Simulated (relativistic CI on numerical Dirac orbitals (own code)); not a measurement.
## Ra39+: sensitivity of the levels to the model

Base calculation: Dirac-Coulomb-Breit CI, separate exchange-only KLI orbitals for each configuration, model QED, unscaled Slater integrals.

Configurations in the expansion (outside the closed core [Ar] 3d10): 4s2 4p6 4d10 4f3, 4s2 4p6 4d9 4f4, 4s2 4p6 4d10 4f2 5s, 4s2 4p5 4d10 4f4, 4s2 4p6 4d10 4f2 5p, 4s2 4p6 4d10 4f 5s2, 4s 4p6 4d10 4f4, 4s2 4p6 4d10 4f 5s 5p, 4s2 4p6 4d10 4f2 5d, 4s2 4p6 4d9 4f3 5s, 4s2 4p6 4d9 4f2 5s2, 4s2 4p6 4d10 4f2 6s, 4s 4p6 4d10 4f2 5s2. Levels of other configurations are missing.

Variants: (1) P86 correlation estimate; (2) configuration mixing switched off; (3) Breit term removed. Shifts of the energy above 4s2 4p6 4d10 4f3 4I°_9/2, in cm⁻¹, for the lowest level and the first level of each name with at least 55 % of one term (blank where a level changes its place among those of its configuration and J or its character, or is not in the variant):

| Level | Base | Δ(1) | Δ(2) | Δ(3) |
| --- | --- | --- | --- | --- |
| 4s2 4p6 4d10 4f3 4I°_9/2 | 0 | 0 | 0 | 0 |
| 4s2 4p6 4d10 4f3 4I°_11/2 | 74926 | 0 | -273 | +3629 |
| 4s2 4p6 4d10 4f3 4I°_13/2 | 117275 | 0 | +2 | +5735 |
| 4s2 4p6 4d10 4f3 4F°_5/2 | 125739 | +1 | +2104 | +1709 |
| 4s2 4p6 4d10 4f3 4G°_7/2 | 150592 | +1 | +2347 | +1903 |
| 4s2 4p6 4d10 4f3 4D°_1/2 | 171334 | +2 | +2622 | +1557 |
| 4s2 4p6 4d10 4f3 2D°_5/2 | 236906 | +1 | +1905 | +5201 |
| 4s2 4p6 4d10 4f3 4D°_7/2 | 250858 | +2 | +3814 | +3455 |
| 4s2 4p6 4d10 4f3 2P°_1/2 | 252616 | +1 | +2274 | +4624 |
| 4s2 4p6 4d10 4f3 2I°_13/2 | 258789 | +1 | +1120 | +8260 |
| 4s2 4p6 4d10 4f3 2L°_17/2 | 265087 | +1 | +1630 | +10323 |
| 4s2 4p6 4d10 4f3 2F°_7/2 | 325963 | +3 | +4993 | +5837 |
| 4s2 4p6 4d9 4f4 6G_3/2 | 2236271 | +1022 | -718 | +3772 |

At this charge energies of transitions that change n are usually good to better than 1 %, and those within a shell (Δn = 0) to a few per cent. Terms inside the open d or f shell come out 10 to 20 % too wide with unscaled integrals.

Ionisation energy from the two ground configurations alone: base 1732.82 eV; P86 correlation estimate 1734.98 eV; Breit term removed 1733.25 eV. The NIST ASD value (theoretical) is 1750 eV.

LS names give the leading component of a level, which can be under half, so a name can repeat, a term be missing and a line seem to break the LS rules.

Time and hardware: 4 timed runs behind this took 1.7 to 2 s of wall time each, on one thread (processor not recorded).
